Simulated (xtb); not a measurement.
C$_{2}$H$_{6}$Be, charge +1, doublet, at a GFN2-xTB geometry of the parent state, triplet dimethylberyllium, Be(CH$_{3}$)$_{2}$, which is strongly bent at Be, unlike the linear singlet ground state (such geometries of metal compounds can be far from the true shape) (a state made from the parent by changing its charge and multiplicity; the spin is typed, not shown lowest).

xtb was given this input:
```
$ xtb mol.xyz --gfn 1 --chrg 1 --uhf 1 --json

# file mol.xyz
9

Be    -0.59152127     0.70896578    -0.63342377
C      1.13440018     0.00719197    -0.73541234
H      1.28983073    -0.98387002    -0.33764093
H      1.76816124     0.71259916    -0.21638952
H      1.35999967     0.01622931    -1.79335439
C     -0.94778652    -0.23317114     0.93652144
H     -1.24312704    -1.23319179     0.65224707
H     -1.78917585     0.28924441     1.37214650
H     -0.13928561    -0.28099911     1.65003172
```

**Question.** What does this run give for the total energy, Mulliken partial charges in atom order?

**Answer.** 
```
Property                                                                                                   Result
-----------------------------  ----------------------------------------------------------------------------------
total energy                                                                                           -7.6362 Eh
partial charges in atom order  Be1 0.72, C2 -0.18, H3 0.10, H4 0.10, H5 0.11, C6 -0.18, H7 0.10, H8 0.11, H9 0.10
```
